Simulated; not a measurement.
PBE against PBE0 for Al(OiPr)3, multiplicity 1. Each level is taken at its own relaxed geometries (where no basis is named, def2-SVP; DFT functionals carry a dispersion term only where D3 is named).

The structure compared is the lowest at PBE0 among those that both levels reach and that pass the checks made (modes over 15 cm⁻¹, clear bonding, no singlet with degenerate open orbitals and, where defined, T1 under 0.022 for singlets or 0.03 for open shells and <S²> within 0.1 of the pure value). Its geometry at PBE0:

```xyz
34

Al    -0.1841    -0.2298     0.0882
O      1.3874    -0.8195     0.3333
C      2.6016    -0.2573     0.7626
C      2.4841     0.2480     2.1927
C      3.0554     0.8332    -0.1963
H      3.3523    -1.0700     0.7431
H      1.7500     1.0691     2.2473
H      3.4488     0.6237     2.5673
H      2.1504    -0.5625     2.8584
H      3.1280     0.4361    -1.2203
H      2.3319     1.6655    -0.1948
H      4.0410     1.2343     0.0864
O     -0.5469     1.3910     0.4291
C     -1.6688     2.2259     0.2843
C     -2.1528     2.2337    -1.1581
C     -1.3046     3.6143     0.7805
H     -2.4920     1.8384     0.9180
H     -1.3629     2.6226    -1.8215
H     -3.0451     2.8672    -1.2790
H     -2.4120     1.2135    -1.4823
H     -0.9523     3.5677     1.8214
H     -0.4944     4.0369     0.1653
H     -2.1691     4.2941     0.7347
O     -1.3948    -1.2603    -0.4998
C     -1.4436    -2.6112    -0.8830
C     -1.1234    -3.5161     0.2972
C     -0.5230    -2.8654    -2.0674
H     -2.4836    -2.8136    -1.2026
H     -0.0878    -3.3469     0.6366
H     -1.2281    -4.5790     0.0297
H     -1.8041    -3.3055     1.1361
H     -0.7792    -2.1949    -2.9018
H      0.5256    -2.6804    -1.7800
H     -0.6034    -3.9035    -2.4251
```
Charge 0, spin multiplicity 1.

| quantity | PBE | PBE0 | PBE − PBE0 |
|---|---|---|---|
| trigonal planar (C1) above trigonal planar (C1) [another conformation, Al–O–C–C torsions 54/57/177/178/180° against 55/62/63/179°] (kcal/mol) | 1.0 | 0.8 | +0.2 |
| mean C–C bond (Å) | 1.531 | 1.521 | +0.010 |
| mean C–H bond (Å) | 1.111 | 1.102 | +0.008 |
| mean O–Al bond (Å) | 1.715 | 1.696 | +0.019 |
| mean O–C bond (Å) | 1.422 | 1.405 | +0.017 |
| highest mode (cm⁻¹) | 3072 | 3163 | -90 |
| harmonic zero-point energy (kcal/mol) | 180.05 | 186.16 | -6.11 |

Energy differences are electronic, without zero-point terms. The ab initio and DFT runs are restricted. Only some starts were tried; other isomers or loose complexes may lie lower. Modes are matched by rank, not by symmetry. 

PBE0 is itself an approximate functional, so these are differences between two approximations. Differences are taken before rounding.
Bonds are judged by distance (1.2 times the sum of covalent radii, 1.32 for bridging hydrogen, 1.5 where pieces are held stiffly; atoms across a flat four-ring of two O, N, S or halogen bridges, and doubly bridged s-block atoms, are not joined).
